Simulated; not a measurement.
Species: neutral oganesson. Configuration: [Rn] 5f14 6d10 7s2 7p6 (a chosen configuration; the ground configuration is not known).

Method: non-relativistic Kohn-Sham, B86b exchange with PBE correlation, spin-unpolarised, spherical densities, point nucleus; relativity is left out, which matters for an element this heavy; computed with a radial shooting solver on a logarithmic mesh with Libxc functionals.

Energy parts (hartree):
part                        energy
total                  -46331.7240
kinetic                 46324.6259
electron-nucleus      -109615.1711
Hartree                 17612.0164
exchange-correlation     -653.1952

Orbitals (lengths in bohr, moments of r in powers of bohr; r(90%) holds 90 % of the orbital's charge):
[
 {"orbital": "1s", "occ.": "2", "eigenvalue (hartree)": "-6190.301", "<r^2>": "0.0002186", "<r^4>": "1.201e-07", "r(90%)": "0.0227"},
 {"orbital": "2s", "occ.": "2", "eigenvalue (hartree)": "-1130.259", "<r^2>": "0.003296", "<r^4>": "0.00001807", "r(90%)": "0.0811"},
 {"orbital": "2p", "occ.": "6", "eigenvalue (hartree)": "-1102.230", "<r^2>": "0.002405", "<r^4>": "0.00001105", "r(90%)": "0.0718"},
 {"orbital": "3s", "occ.": "2", "eigenvalue (hartree)": "-310.8535", "<r^2>": "0.01915", "<r^4>": "0.0005389", "r(90%)": "0.188"},
 {"orbital": "3p", "occ.": "6", "eigenvalue (hartree)": "-296.3850", "<r^2>": "0.01727", "<r^4>": "0.0004564", "r(90%)": "0.181"},
 {"orbital": "3d", "occ.": "10", "eigenvalue (hartree)": "-269.3240", "<r^2>": "0.01278", "<r^4>": "0.0002773", "r(90%)": "0.161"},
 {"orbital": "4s", "occ.": "2", "eigenvalue (hartree)": "-91.17177", "<r^2>": "0.07918", "<r^4>": "0.008764", "r(90%)": "0.376"},
 {"orbital": "4p", "occ.": "6", "eigenvalue (hartree)": "-83.92852", "<r^2>": "0.07765", "<r^4>": "0.008586", "r(90%)": "0.375"},
 {"orbital": "4d", "occ.": "10", "eigenvalue (hartree)": "-70.28663", "<r^2>": "0.07296", "<r^4>": "0.007933", "r(90%)": "0.369"},
 {"orbital": "4f", "occ.": "14", "eigenvalue (hartree)": "-51.01281", "<r^2>": "0.06088", "<r^4>": "0.006088", "r(90%)": "0.347"},
 {"orbital": "5s", "occ.": "2", "eigenvalue (hartree)": "-24.20836", "<r^2>": "0.2908", "<r^4>": "0.1160", "r(90%)": "0.714"},
 {"orbital": "5p", "occ.": "6", "eigenvalue (hartree)": "-20.93508", "<r^2>": "0.3027", "<r^4>": "0.1273", "r(90%)": "0.732"},
 {"orbital": "5d", "occ.": "10", "eigenvalue (hartree)": "-14.93194", "<r^2>": "0.3305", "<r^4>": "0.1568", "r(90%)": "0.774"},
 {"orbital": "5f", "occ.": "14", "eigenvalue (hartree)": "-7.06304", "<r^2>": "0.3987", "<r^4>": "0.2480", "r(90%)": "0.871"},
 {"orbital": "6s", "occ.": "2", "eigenvalue (hartree)": "-4.86758", "<r^2>": "1.151", "<r^4>": "1.823", "r(90%)": "1.42"},
 {"orbital": "6p", "occ.": "6", "eigenvalue (hartree)": "-3.66727", "<r^2>": "1.300", "<r^4>": "2.370", "r(90%)": "1.52"},
 {"orbital": "6d", "occ.": "10", "eigenvalue (hartree)": "-1.66327", "<r^2>": "1.803", "<r^4>": "4.850", "r(90%)": "1.82"},
 {"orbital": "7s", "occ.": "2", "eigenvalue (hartree)": "-0.54663", "<r^2>": "6.242", "<r^4>": "57.27", "r(90%)": "3.38"},
 {"orbital": "7p", "occ.": "6", "eigenvalue (hartree)": "-0.26915", "<r^2>": "8.877", "<r^4>": "123.6", "r(90%)": "4.09"}
]

The highest occupied level is 7p at -7.324 eV. Summed over all electrons, <r^2> = 107.7 bohr^2, which gives a Langevin (diamagnetic) susceptibility term of -85.3 x 10^-6 cm^3/mol.

Run time: the run behind this took 0.15 s of wall time on one thread (processor not recorded).
